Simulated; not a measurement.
Lr3+, 100 electrons, occupied as [Rn] 5f(5/2: 5, 7/2: 8) 7s1 (not the ground configuration).

Method: Dirac Kohn-Sham, relativistic LDA (MacDonald-Vosko exchange, VWN5 correlation), spin-unpolarised, spherical densities, finite nucleus; Fermi nuclear charge, rms radius 5.95 fm (estimated from 0.836 A^(1/3) + 0.57 fm); computed with a radial shooting solver on a logarithmic mesh with Libxc functionals.

Energy parts (eV):
part                       energy
total                 -1023192.56
kinetic                1338824.95
electron-nucleus      -2721416.27
Hartree                 372166.36
exchange-correlation    -12767.59

Orbitals (lengths in bohr, moments of r in powers of bohr):
orbital  occ.  eigenvalue (eV)      <r^2>  small-component weight
1s1/2       2        -151985.5  0.0001892                1.65e-01
2s1/2       2        -29738.21   0.002729                4.00e-02
2p1/2       2        -28845.92   0.001822                4.03e-02
2p3/2       4        -22138.52   0.002972                3.23e-02
3s1/2       2        -7798.458    0.01776                1.39e-02
3p1/2       2        -7378.546    0.01571                1.40e-02
3p3/2       4        -5785.594    0.02169                1.16e-02
3d3/2       4        -5129.296    0.01601                1.15e-02
3d5/2       6        -4828.397    0.01756                1.09e-02
4s1/2       2        -2136.153    0.08049                5.29e-03
4p1/2       2        -1937.752    0.07896                5.20e-03
4p3/2       4        -1498.932     0.1041                4.28e-03
4d3/2       4        -1187.091     0.1004                4.07e-03
4d5/2       6        -1110.092     0.1079                3.86e-03
4f5/2       6        -696.9159    0.09582                3.52e-03
4f7/2       8        -675.0445    0.09923                3.44e-03
5s1/2       2        -526.2592     0.3230                1.89e-03
5p1/2       2        -442.2077     0.3413                1.79e-03
5p3/2       4        -324.6350     0.4507                1.43e-03
5d3/2       4        -201.7438     0.5342                1.20e-03
5d5/2       6        -184.3654     0.5780                1.12e-03
5f5/2       5         -46.6445      1.063                6.67e-04
5f7/2       8         -43.8441      1.129                6.34e-04
6s1/2       2        -102.2188      1.517                4.75e-04
6p1/2       2         -75.9721      1.834                3.91e-04
6p3/2       4         -56.3843      2.612                2.73e-04
7s1/2       1         -27.9189      8.277                9.06e-05

The highest occupied level is 7s1/2 at -27.919 eV. Summed over all electrons, <r^2> = 52.01 bohr^2, which gives a Langevin (diamagnetic) susceptibility term of -41.2 x 10^-6 cm^3/mol. The electron density at the nucleus is 1.542e+07 e/bohr^3.

Timing: the calculation behind this took 0.3 s of wall time on one thread (processor not recorded).
